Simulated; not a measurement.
Be2+, configuration 1s1 2p1 (not the ground configuration).

Method: scalar-relativistic Kohn-Sham, revPBE, spin-polarised, spherical densities, finite nucleus; open shells are filled with parallel spins first; Fermi nuclear charge, rms radius 2.519 fm; computed with a radial shooting solver on a logarithmic mesh with Libxc functionals.

Energy parts (eV):
| part | energy |
|---|---|
| total | -249.881 |
| kinetic | 249.672 |
| electron-nucleus | -519.519 |
| Hartree | 62.738 |
| exchange-correlation | -42.772 |

Orbitals (lengths in bohr, moments of r in powers of bohr; <r^-3> diverges for s and p1/2):
orbital,occ.,eigenvalue (eV),<r^-3>
1s up,1,-172.5316,-
2p up,1,-26.0443,1.490

The highest occupied level is 2p up at -26.044 eV. The electron density at the nucleus is 20.53 e/bohr^3 (large components only). The spin density at the nucleus is 20.53 e/bohr^3 (1s 20.53).

Run on one thread of a shared host, so times are rough (Arm Neoverse N1): 0.06 s of CPU time, 0.06 s wall, 13 iterations on 2189 mesh points.
